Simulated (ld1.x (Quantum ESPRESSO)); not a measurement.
## Pseudopotential generation for uranium (U): TM, PBEsol, scalar-relativistic.

Input for ld1.x (Quantum ESPRESSO) 7.5:

```
&input
   title='U', zed=92., rel=1, dft='PBESOL', iswitch=3,
   config='[Rn] 5f3 6d1 7s1.5 7p0',
   nld=4, rlderiv=3.75, eminld=-6.0, emaxld=5.0, deld=0.02
 /
 &inputp
   pseudotype=2, tm=.true., lloc=2,
   nlcc=.true.,
   file_pseudopw='U.UPF', file_wfcaegen='ae.wfc', file_wfcncgen='nc.wfc', file_beta='beta', file_chi='chi'
 /
4
6S  1  0   2.00   0.00  1.60  1.60  0.0
6P  2  1   6.00   0.00  2.30  2.30  0.0
5F  4  3   3.00   0.00  1.55  1.55  0.0
6D  3  2   1.00   0.00  3.45  3.45  0.0
 &test
   configts(1)='5f3 6s2 6p6 6d1 7s1.5 7p0'
 /
```

Command:

```bash
ld1.x < U.in > U.out
```

Output (shortened: banner, matrices, multipoles, cross overlaps and the repeated all-electron block are left out):

```
[... start of the log left out ...]
     Computing logarithmic derivative in   3.75084
     Computing the partial wave expansion
     R is outside the sphere for l=    0 j= 0.00
     R is outside the sphere for l=    1 j= 0.00
       no projector for channel:   2
     R is outside the sphere for l=    3 j= 0.00

     ---------------------- Testing the pseudopotential ----------------------

     U
     scalar relativistic calculation

     atomic number is 92.00   valence charge is 14.00
     dft =PBESOL   lsd =0 sic =0 latt =0  beta=0.20 tr2=1.0E-14
     mesh =1291 r(mesh) =  99.80432 xmin = -7.00 dx = 0.01250

     n l     nl             e AE (Ry)        e PS (Ry)    De AE-PS (Ry)
     4 3     5F   1( 3.00)       -0.46020       -0.00366       -0.45653  !
     1 0     6S   1( 2.00)       -3.73602       -3.40856       -0.32746  !
     2 1     6P   1( 6.00)       -1.92378       -0.10635       -1.81743  !
     3 2     6D   1( 1.00)       -0.36916       -0.00000       -0.36916  !
     2 0     7S   1( 1.50)       -0.49436       -0.00792       -0.48644  !
     3 1     7P   1( 0.00)       -0.23031       -0.23031        0.00000

     eps = 4.1E-03  iter =201

     Etot =  -55944.254152 Ry,  -27972.127076 Ha, -761160.353984 eV
     Etotps =   -32.254489 Ry,     -16.127244 Ha,    -438.844679 eV

     Ekin =       1.906122 Ry,       0.953061 Ha,      25.934117 eV
     Encl =      -9.261934 Ry,      -4.630967 Ha,    -126.015028 eV
     Ehrt =       0.249078 Ry,       0.124539 Ha,       3.388882 eV
     Ecxc =     -25.147756 Ry,     -12.573878 Ha,    -342.152650 eV
     (Ecc =     -24.559828 Ry,     -12.279914 Ha,    -334.153482 eV)

     ---------------------- End of pseudopotential test ----------------------
```

The run took about 4.7 s on one core of a shared server CPU.
